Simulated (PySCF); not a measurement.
F₆Ga₂, singlet, at a GFN2-xTB geometry (such geometries of metal compounds can be far from the true shape) (in this run its highest filled SCF level lies above zero, so its values depend strongly on the basis, on diffuse functions most of all). Base run: TPSS/STO-3G in PySCF.

Input for PySCF:
```python
from pyscf import gto, scf, dft

mol = gto.M(
    atom='''
Ga    1.49344087   -0.01219312    0.00487667
Ga   -1.49344087    0.01219312   -0.00487667
F     0.00997629    1.22366173    0.00435718
F     2.24652535   -0.02381665    1.54492966
F     2.25665567   -0.01294933   -1.53022501
F    -0.00997629   -1.22366173   -0.00435718
F    -2.25665567    0.01294933    1.53022501
F    -2.24652535    0.02381665   -1.54492966
''',
    basis='sto-3g',
    verbose=4,
)

mf = dft.RKS(mol)
mf.xc = 'tpss'
mf.kernel()
mf.analyze()
```

Variants of this job, named by their change:

| change | E (Eh) | HOMO (eV) | HOMO-LUMO gap (eV) | core-seconds (rough) | outcome |
|---|---|---|---|---|---|
| base | -4395.07286 | 0.36 | 1.08 | 20 | converged |
| functional = bhandhlyp | -4394.87284 | -3.96 | 7.75 | 8 | converged |
| functional = scan | -4395.34410 | -0.09 | 1.45 | 10 | converged |
| functional = blyp | -4394.68543 | 0.47 | 1.05 | 10 | converged |
| functional = wb97m_v | - | - | - | - | cut at the time limit |
| functional = o3lyp | -4395.84432 | -1.06 | 3.04 | 10 | converged |
| functional = lda,vwn | - | - | - | - | not converged |
| functional = b3lyp5 | -4394.43922 | -1.76 | 4.10 | 9 | converged |
| functional = pbe; dispersion = d3bjm | -4393.74664 | 0.34 | 0.98 | 10 | converged |
| functional = mn15 | (withheld) | (withheld) | (withheld) | 10 | converged |
| functional = pbe0 | -4394.05962 | -2.22 | 4.69 | 10 | converged |
| functional = b97-1 | -4394.65419 | -1.82 | 4.24 | 8 | converged |
| functional = lc_wpbe | (withheld) | (withheld) | (withheld) | 30 | converged |

Q: Fill in the missing entries.

A: 
- functional = mn15, E (Eh): -4388.11225
- functional = mn15, HOMO (eV): -2.73
- functional = mn15, HOMO-LUMO gap (eV): 6.36
- functional = lc_wpbe, E (Eh): -4394.02562
- functional = lc_wpbe, HOMO (eV): -4.88
- functional = lc_wpbe, HOMO-LUMO gap (eV): 9.93

Total energies compare only within one method and basis.
